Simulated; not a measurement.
Polarisability of the iodine ion I+, [Kr] 4d10 5s2 5p4, at imaginary frequency. Method: non-relativistic Kohn-Sham, LDA (Slater exchange, Perdew-Wang correlation), spin-polarised, spherical densities, point nucleus; open shells are filled with parallel spins first (spin-orbit coupling, left out, can overturn this in heavy ions); relativity is left out, which matters for an element this heavy; computed with a radial shooting solver on a logarithmic mesh with Libxc functionals. Response by self-consistent Sternheimer equations with the Hartree and adiabatic LDA kernel.

w (hartree),alpha1(iw) (bohr^3)
0.00266,20.85
0.0143,20.83
0.0360,20.74
0.0697,20.46
0.118,19.77
0.186,18.40
0.280,16.09
0.413,12.89
0.605,9.281
0.892,6.017
1.35,3.569
2.12,1.961
3.59,0.9538
6.94,0.3524
17.5,0.07759

Static values: alpha1 = 20.85 bohr^3 (3.089 angstrom^3; uncoupled 35.17). C6 = 181.3, triple-dipole C9 = 2710 atomic units. One-pole (London) frequency 4 C6 / (3 alpha1^2) = 0.556 hartree, against 0.546 for minus the highest occupied eigenvalue. The dipole shielding factor is 0.981, as the force sum rule N/Z = 0.981 demands.

Cost: the calculation behind this took 1.1 s on one thread (processor not recorded).
